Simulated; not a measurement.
## Nudged elastic band run: CH4BFO2SSi

Input:

```yaml
crystal:
  periodic: [false, false, false]
  atoms:
    - { symbol: O, position_ang: [-1.125729, -1.79778, -0.522288] }
    - { symbol: Si, position_ang: [0.315117, -1.136098, 0.013741] }
    - { symbol: B, position_ang: [0.288972, 0.703483, 0.896001] }
    - { symbol: C, position_ang: [0.700665, 1.099642, -0.612936] }
    - { symbol: F, position_ang: [0.893959, 2.282383, -1.145636] }
    - { symbol: S, position_ang: [-1.273809, 1.488784, 1.623827] }
    - { symbol: O, position_ang: [0.872124, 0.118774, -1.387056] }
    - { symbol: H, position_ang: [-1.066208, -2.587038, -1.07934] }
    - { symbol: H, position_ang: [1.398519, -2.16733, -0.10558] }
    - { symbol: H, position_ang: [1.237721, 0.900605, 1.627878] }
    - { symbol: H, position_ang: [-2.175831, 1.037574, 0.712089] }
basis:
  gaussian: { orbitals: cc-pVDZ }
hamiltonian:
  xc: b3lyp
neb:
  order_check: false
  images: 5
  f_tol: 0.05
  max_iterations: 58
  initial_path: linear
  final_atoms:
    - { symbol: O, position_ang: [-0.38775578, -1.90974158, -0.37940654] }
    - { symbol: Si, position_ang: [1.03442927, -0.75269034, -1.32845549] }
    - { symbol: B, position_ang: [0.2795579, 1.00495303, 0.91768208] }
    - { symbol: C, position_ang: [0.67524414, 1.06870979, -0.52405173] }
    - { symbol: F, position_ang: [1.67374011, 1.93513172, -0.91854325] }
    - { symbol: S, position_ang: [-1.35843447, 0.29684315, 1.4431327] }
    - { symbol: O, position_ang: [-0.05549545, 0.60777498, -1.61277917] }
    - { symbol: H, position_ang: [-0.81368829, -1.40918577, 0.38583858] }
    - { symbol: H, position_ang: [-0.00465278, -2.72333803, -0.0066638] }
    - { symbol: H, position_ang: [1.00775989, 1.36439153, 1.7987168] }
    - { symbol: H, position_ang: [-1.98520455, 0.46015054, 0.24522981] }
```

Command:

```bash
$ dft run input.yaml --threads 2 --pin off --max-ram 3072MiB --backend cpu --events-out ev --progress --plain --runs-dir out
```

Output, in part (warnings, iteration lines, the closing report on the highest movable image, with atoms numbered from 0):

```
NEB end point (image 0): max|allowed force component| = 1.141e-2 eV/Å (the criterion of neb.relax_end_points is 1.000e-2)
NEB end point (image 6): max|allowed force component| = 1.348e-2 eV/Å (the criterion of neb.relax_end_points is 1.000e-2)
NEB iter   1: max|band force component| = 5.762e0 eV/Å  barrier→ = 4.5918 eV  barrier← = 3.2943 eV  Δτ_max = 0.2000 Å  (213 SCF iters)
NEB iter   2: max|band force component| = 2.451e0 eV/Å  barrier→ = 3.3019 eV  barrier← = 2.0044 eV  Δτ_max = 0.2000 Å  (184 SCF iters)
NEB iter   3: max|band force component| = 1.118e1 eV/Å  barrier→ = 2.7824 eV  barrier← = 1.4849 eV  Δτ_max = 0.1002 Å  (183 SCF iters)
NEB iter   4: max|band force component| = 8.077e-1 eV/Å  barrier→ = 2.4832 eV  barrier← = 1.1857 eV  Δτ_max = 0.1953 Å  (160 SCF iters)
NEB iter   5: max|band force component| = 6.262e-1 eV/Å  barrier→ = 2.2384 eV  barrier← = 0.9409 eV  Δτ_max = 0.1885 Å  (159 SCF iters)
NEB iter   6: max|band force component| = 1.155e0 eV/Å  barrier→ = 2.1454 eV  barrier← = 0.8479 eV  Δτ_max = 0.0983 Å  (163 SCF iters)
NEB iter   7: max|band force component| = 8.772e-1 eV/Å  barrier→ = 2.0627 eV  barrier← = 0.7652 eV  CI = image 4  Δτ_max = 0.2000 Å  (162 SCF iters)
NEB iter   8: max|band force component| = 1.505e0 eV/Å  barrier→ = 2.5528 eV  barrier← = 1.2553 eV  CI = image 4  Δτ_max = 0.1020 Å  (160 SCF iters)
NEB iter   9: max|band force component| = 1.668e0 eV/Å  barrier→ = 2.8403 eV  barrier← = 1.5428 eV  CI = image 4  Δτ_max = 0.1011 Å  (160 SCF iters)
NEB iter  10: max|band force component| = 1.483e0 eV/Å  barrier→ = 3.0065 eV  barrier← = 1.7090 eV  CI = image 4  Δτ_max = 0.1998 Å  (162 SCF iters)
NEB iter  11: max|band force component| = 1.181e0 eV/Å  barrier→ = 3.1628 eV  barrier← = 1.8653 eV  CI = image 4  Δτ_max = 0.2000 Å  (176 SCF iters)
NEB iter  12: max|band force component| = 6.052e-1 eV/Å  barrier→ = 3.0775 eV  barrier← = 1.7800 eV  CI = image 4  Δτ_max = 0.1988 Å  (171 SCF iters)
NEB iter  13: max|band force component| = 5.203e-1 eV/Å  barrier→ = 2.9965 eV  barrier← = 1.6990 eV  CI = image 4  Δτ_max = 0.2000 Å  (161 SCF iters)
NEB iter  14: max|band force component| = 9.017e-1 eV/Å  barrier→ = 2.9889 eV  barrier← = 1.6914 eV  CI = image 4  Δτ_max = 0.0999 Å  (172 SCF iters)
NEB iter  15: max|band force component| = 2.899e-1 eV/Å  barrier→ = 2.9616 eV  barrier← = 1.6641 eV  CI = image 4  Δτ_max = 0.1562 Å  (160 SCF iters)
NEB iter  16: max|band force component| = 3.434e-1 eV/Å  barrier→ = 2.9539 eV  barrier← = 1.6564 eV  CI = image 4  Δτ_max = 0.0804 Å  (159 SCF iters)
NEB iter  17: max|band force component| = 4.771e-1 eV/Å  barrier→ = 2.9494 eV  barrier← = 1.6519 eV  CI = image 4  Δτ_max = 0.0402 Å  (161 SCF iters)
NEB iter  18: max|band force component| = 3.176e-1 eV/Å  barrier→ = 2.9450 eV  barrier← = 1.6475 eV  CI = image 4  Δτ_max = 0.0402 Å  (165 SCF iters)
NEB iter  19: max|band force component| = 1.395e-1 eV/Å  barrier→ = 2.9409 eV  barrier← = 1.6434 eV  CI = image 4  Δτ_max = 0.0791 Å  (157 SCF iters)
NEB iter  20: max|band force component| = 1.210e-1 eV/Å  barrier→ = 2.9360 eV  barrier← = 1.6385 eV  CI = image 4  Δτ_max = 0.0505 Å  (163 SCF iters)
NEB iter  21: max|band force component| = 1.087e-1 eV/Å  barrier→ = 2.9340 eV  barrier← = 1.6365 eV  CI = image 4  Δτ_max = 0.0362 Å  (162 SCF iters)
NEB iter  22: max|band force component| = 6.089e-2 eV/Å  barrier→ = 2.9326 eV  barrier← = 1.6351 eV  CI = image 4  Δτ_max = 0.0543 Å  (159 SCF iters)
NEB iter  23: max|band force component| = 4.913e-2 eV/Å  barrier→ = 2.9317 eV  barrier← = 1.6342 eV  CI = image 4  Δτ_max = 0.0265 Å  (164 SCF iters)
NEB iter  24: max|band force component| = 5.139e-2 eV/Å  barrier→ = 2.9308 eV  barrier← = 1.6333 eV  CI = image 4  Δτ_max = 0.0359 Å  (33 SCF iters)
NEB iter  25: max|band force component| = 8.004e-2 eV/Å  barrier→ = 2.9299 eV  barrier← = 1.6324 eV  CI = image 4  Δτ_max = 0.0179 Å  (165 SCF iters)
NEB iter  26: max|band force component| = 7.848e-2 eV/Å  barrier→ = 2.9292 eV  barrier← = 1.6317 eV  CI = image 4  Δτ_max = 0.0179 Å  (170 SCF iters)
NEB iter  27: max|band force component| = 6.412e-2 eV/Å  barrier→ = 2.9285 eV  barrier← = 1.6310 eV  CI = image 4  Δτ_max = 0.0180 Å  (169 SCF iters)
NEB iter  28: max|band force component| = 1.070e-1 eV/Å  barrier→ = 2.9276 eV  barrier← = 1.6301 eV  CI = image 4  Δτ_max = 0.0090 Å  (167 SCF iters)
NEB iter  29: max|band force component| = 2.851e-2 eV/Å  barrier→ = 2.9272 eV  barrier← = 1.6297 eV  CI = image 4  Δτ_max = 0.0179 Å  (153 SCF iters)
NEB iter  30: max|band force component| = 4.131e-2 eV/Å  barrier→ = 2.9265 eV  barrier← = 1.6290 eV  CI = image 4  Δτ_max = 0.0000 Å  (188 SCF iters)
Total energy: -27302.17374575 eV, -1003.3363790784 hartree
Atom 0 at    -0.161608    -1.916794    -0.545141 Å, force     0.024590    -0.006465     0.008506 eV/Å
Atom 1 at     1.267774    -0.801504    -0.030047 Å, force    -0.009732    -0.018752    -0.002781 eV/Å
Atom 2 at     0.228067     0.770360     0.879311 Å, force     0.028018     0.003477    -0.000750 eV/Å
Atom 3 at     0.401524     1.367846    -0.596889 Å, force     0.002112    -0.006849    -0.008314 eV/Å
Atom 4 at    -0.039222     2.517198    -1.071936 Å, force     0.001593     0.008951     0.001823 eV/Å
Atom 5 at    -1.581068     0.277421     1.271218 Å, force    -0.013244    -0.007425    -0.004244 eV/Å
Atom 6 at     0.999034     0.633633    -1.418160 Å, force    -0.011046     0.007331     0.002734 eV/Å
Atom 7 at    -0.812839    -1.962983     0.199785 Å, force    -0.022027     0.008709     0.009681 eV/Å
Atom 8 at     1.066124    -2.381115    -0.454387 Å, force     0.008639     0.009306    -0.007074 eV/Å
Atom 9 at     0.717954     1.406300     1.778679 Å, force    -0.008329    -0.001459    -0.000169 eV/Å
Atom 10 at    -2.020240     0.032636     0.008266 Å, force    -0.000575     0.003174     0.000587 eV/Å
Dipole moment:     0.102026    -0.240865    -0.058599 e Å
```

The run converged. The band force fell under the threshold earlier too, but the program's further tests of the path sent the band on. The profile has 2 maxima (images 1, 4) with wells between them (image 2): this band takes more than one step, which may be the mechanism or a detour left from its start path. A structure lower than the first end lies on the path between it and the top, so the climb from that side starts below the end, which may itself be a saddle point or a shallow side well. Neighbouring images differ by up to 2.5 eV, so the band resolves the path poorly. Another band between the same ends (5 images) ends at a top of the same energy, where a vibrational analysis finds 1 clearly imaginary mode. The orbitals stay closed-shell, which can raise the energy where a bond breaks towards radicals; this wasn't checked here.

Final band (atoms are numbered from 1 in the order of the input):

```
image  path coordinate (Å)  energy (eV)  Si2–B3 (Å)  Si2–H9 (Å)  O1–H9 (Å)
    0                 0.00         0.00        2.04        1.50       2.58
    1                 1.03         0.16        2.04        1.50       2.60
    2                 2.06        -0.03        2.04        1.49       2.49
    3                 3.08         0.41        2.08        1.48       2.20
    4                 4.11         2.93        2.09        1.65       1.32
    5                 5.55         1.44        2.25        2.52       0.97
    6                 7.01         1.30        2.95        2.59       0.97
```

Time of the run: 8.3 min on 2 threads of Intel(R) Xeon(R) Platinum 8488C (Sapphire Rapids), with other jobs on the host, peak memory 0.35 GiB.
